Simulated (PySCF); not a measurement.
In(H)3(PH3) (H6InP), SMILES P.[InH3] (of its parts, which are bonded in the computed structure), neutral, multiplicity 1. Atoms are numbered in the order given.

```xyz
8

In     0.0000     0.0000     0.7537
H      1.4981     0.8649     0.9024
H     -1.4981     0.8649     0.9024
H      0.0000    -1.7298     0.9024
P      0.0000     0.0000    -2.0855
H      1.0599    -0.6119    -2.7855
H      0.0000     1.2239    -2.7855
H     -1.0599    -0.6119    -2.7855
```
Charge 0, spin multiplicity 1.

Geometry: B3LYP-D3(BJ)/def2-TZVP. The def2 effective core potentials stand for the cores of In; spin–orbit coupling is left out.

Computed with B3LYP/def2-TZVPD (PySCF).

Isolated molecule, no solvent.

Estimate the frontier levels, gap, dipole moment and polarisability. (An estimate is asked for; the answer gives what the named calculation found.)


| Item | Value |
|---|---|
| highest occupied level | -7.43 eV |
| lowest empty level | -0.91 eV |
| orbital gap | 6.52 eV |
| dipole moment | 3.52 D |
| quadrupole, principal values (traceless, Buckingham form, about the centre of nuclear charge) | -5.21, -5.21, 10.41 D·Å |
| mean static polarisability | 76.8 bohr³ (11.39 Å³) |
| polarisability, principal values | 71.2, 71.2, 88.1 bohr³ |
